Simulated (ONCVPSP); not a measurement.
## Logarithmic derivatives: uranium, ONCV

U, optimised norm-conserving Vanderbilt (ONCV), made with ONCVPSP 4.0.1 (PBE, scalar-relativistic). Core [Xe] 4f14 5d10, reference 5f3 6s2 6p6 6d1 7s1 (charge +1). Waves: 6s+7s: rc 2.05 bohr, ncon 4, nbas 7, qcut 5.1 1/bohr, 2 projectors; 6p: rc 2.50 bohr, ncon 4, nbas 8, qcut 6.9 1/bohr, 2 projectors, debl 3.1 Ha; 6d: rc 4.00 bohr, ncon 4, nbas 9, qcut 3.4 1/bohr, 2 projectors, debl 2.2 Ha; 5f: rc 2.00 bohr, ncon 3, nbas 7, qcut 7.9 1/bohr, 1 projector. Local part: polynomial inside 1.60 bohr (lpopt 3, dvloc0 4 Ha). Core correction: Teter function, fcfact 6.4, rcfact 1.6.

The phase is arctan(r·R′/R) of the radial function R(r), unwrapped; energies in Ha, scanned from -3 to 5 Ha. A pole is an energy at which the radial function vanishes at the test radius. The pseudo phase is shifted by a multiple of π to meet the all-electron one at the reference energy, and phase errors are pseudo minus all-electron; the curves can meet again beyond the range given. Levels narrower than the energy grid can be missing from the lists of poles.

```tsv
channel	radius (bohr)	reference energy (Ha)	poles, all-electron	poles, pseudo	unbroken range about the reference energy with phases within 0.05 rad	phase error 1 Ha above the reference energy (rad)
s	2.08	-0.34	-1.42	-1.42, 4.94	the whole range	-0.001
p	2.53	-1.08	-0.70, 3.70	-0.70, 3.68	the whole range	-0.000
d	4.07	-0.29	-0.16, 1.26, 3.54	-0.17, 1.28, 4.21	below 0.2	+0.015
f	2.03	-0.34	0.06	0.08	below 0.8	+0.040
```

Note: no bound ghost flagged; GHOST(+) flagged for d at 16.6 eV, s at 159.0 eV.

Phases in the d channel:

```
E (Ha)  all-electron  pseudo
 -2.98         1.453   1.452
 -2.54         1.441   1.440
 -2.10         1.424   1.422
 -1.66         1.399   1.396
 -1.22         1.354   1.350
 -0.78         1.240   1.232
 -0.34        -0.836  -0.841
  0.10        -1.919  -1.942
  0.54        -4.268  -4.272
  0.98        -4.636  -4.627
  1.42        -4.751  -4.746
  1.86        -4.910  -4.909
  2.30        -7.087  -6.921
  2.74        -7.724  -7.683
  3.18        -7.813  -7.776
  3.62        -7.863  -7.818
  4.06        -7.915  -7.846
  4.50        -8.027  -7.869
  4.94        -9.969  -7.892
```

The phases are scanned on a grid, which can step over a narrow ghost, so a range of agreement may be shorter than given.

Cost: the ONCVPSP run behind this took 11 s of wall time on one thread (processor not recorded).
